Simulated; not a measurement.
C2H4ClFSi, SMILES `F/C(Cl)=C\[SiH3]`. Charge 0, multiplicity 1. Geometry: relaxed with PBE0-D4/def2-TZVP.

```xyz
9

F     1.771   -0.984   -0.213
C     1.417    0.294   -0.204
Cl    2.775    1.310   -0.422
C     0.164    0.681   -0.045
Si   -1.236   -0.526    0.187
H    -0.018    1.748   -0.055
H    -2.482    0.258    0.376
H    -1.384   -1.401   -1.004
H    -1.007   -1.380    1.381
```

(1) What is the dipole moment at ωB97M-V/def2-TZVPP? (An estimate is asked.)

(2) And with PBE, r2SCAN, B3LYP? (Best estimate.)

(3) Give the Mulliken charges with ωB97M-V, PBE, B3LYP in def2-TZVPP. (Best estimate.)

Results:

(1) The calculation gave: 0.99 D, with components (-0.52, 0.84, 0.04) D in this frame, pointing from negative to positive charge.

(2) Computed: PBE 0.86 D, r2SCAN 0.91 D, B3LYP 1.00 D.

(3) The program gave:
```tsv
atom	ωB97M-V	PBE	B3LYP
F1	-0.16	-0.12	-0.17
C2	0.20	0.21	0.25
Cl3	-0.02	-0.04	-0.05
C4	-0.28	-0.23	-0.27
Si5	0.21	0.23	0.31
H6	0.11	0.10	0.11
H7	-0.03	-0.05	-0.07
H8	-0.02	-0.04	-0.06
H9	-0.02	-0.04	-0.06
```

B3LYP here is the variant with VWN-RPA as its local correlation; programs differ in this.

Wall-clock times of runs on this molecule (9 atoms): PBE0-D4/def2-TZVPP single point, 2.1 s; wB97M-V/def2-TZVPP single point, 8 s; PBE0-D4/def2-TZVP relaxation, 20 s. They ran on 4 threads of Arm Neoverse V2. The hosts were shared with other jobs. The program was a development build.
